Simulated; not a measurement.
All-electron atom: F V in [He] 2s2 2p1.

Method: non-relativistic Kohn-Sham, PBE, spin-polarised, spherical densities, point nucleus; open shells are filled with parallel spins first; computed with a radial shooting solver on a logarithmic mesh with Libxc functionals.

Energy parts (eV):
| part | energy |
|---|---|
| total | -2508.298 |
| kinetic | 2504.963 |
| electron-nucleus | -5485.822 |
| Hartree | 680.364 |
| exchange-correlation | -207.804 |

Orbitals (lengths in bohr, moments of r in powers of bohr):
| orbital | occ. | eigenvalue (eV) | <r> |
|---|---|---|---|
| 1s up | 1 | -776.9286 | 0.1761 |
| 1s down | 1 | -775.5309 | 0.1759 |
| 2s up | 1 | -118.0536 | 0.8359 |
| 2s down | 1 | -114.6556 | 0.8444 |
| 2p up | 1 | -100.8792 | 0.7686 |
| 2p down | 0 | -97.2630 | 0.7790 |
| 3s up | 0 | -39.3315 | 2.186 |

The highest occupied level is 2p up at -100.88 eV. Summed over all electrons, <r^2> = 2.469 bohr^2, which gives a Langevin (diamagnetic) susceptibility term of -1.96 x 10^-6 cm^3/mol. The spin density at the nucleus is -0.0585 e/bohr^3 (1s -0.5003, 2s 0.4418), a Fermi contact field of -3.07 T. For comparison, the ionisation energy in NIST's Atomic Spectra Database is 114.25 eV (semi-empirical). In exact Kohn-Sham theory the highest level is minus the ionisation energy, but local and semilocal functionals leave it too shallow, through self-interaction and a potential that decays too fast; potentials with the right tail come closer. Virial ratio -V/T = 2.00133. The density falls to 0.001 e/bohr^3 at r = 2.07 bohr. Spin moment in Bohr magnetons: 1. The electron density at the nucleus is 461.6 e/bohr^3.

The run behind this took 0.1 s (wall time) on one thread (processor not recorded).
